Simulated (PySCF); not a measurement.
Ga(H)(F)2(AsH3) (AsF₂GaH₄), SMILES [AsH3].[F][GaH][F] (of its parts, which are bonded in the computed structure), neutral, multiplicity 1.

Geometry optimised at PBE-D3(BJ)/def2-SVP. The structure was generated by enumeration; whether it is a known compound was not checked.

Computed with PBE-D3(BJ)/def2-SVP run with PySCF.

Frequencies are harmonic and unscaled.

A small imaginary wavenumber (i) marks a very flat motion, where grid noise or a shallow saddle decides the sign.

**Question.** Estimate the vibrational spectrum. (An estimate is asked for; the answer gives what the named calculation found.)

**Answer.** 
| mode | ν (cm⁻¹) | IR (km/mol) | moving atoms (share of kinetic energy) |
|---|---|---|---|
| 1 | 1i | 0.4 | F 73 %, H 15 % |
| 2 | 83 | 0.2 | H 92 % |
| 3 | 89 | 11.4 | F 62 %, As 24 %, H 12 % |
| 4 | 146 | 33.4 | Ga 55 %, As 33 % |
| 5 | 191 | 15.2 | F 78 %, Ga 17 % |
| 6 | 281 | 0.0 | H 85 % |
| 7 | 288 | 8.8 | H 80 % |
| 8 | 503 | 175.2 | H 93 % |
| 9 | 571 | 70.8 | H 94 % |
| 10 | 641 | 29.0 | F 85 %, Ga 14 % |
| 11 | 671 | 48.2 | F 74 %, Ga 24 % |
| 12 | 878 | 62.2 | H 96 % |
| 13 | 973 | 8.3 | H 99 % |
| 14 | 976 | 6.0 | H 99 % |
| 15 | 1976 | 100.0 | H 99 % |
| 16 | 2190 | 66.6 | H 99 % |
| 17 | 2216 | 40.5 | H 99 % |
| 18 | 2238 | 24.3 | H 99 % |
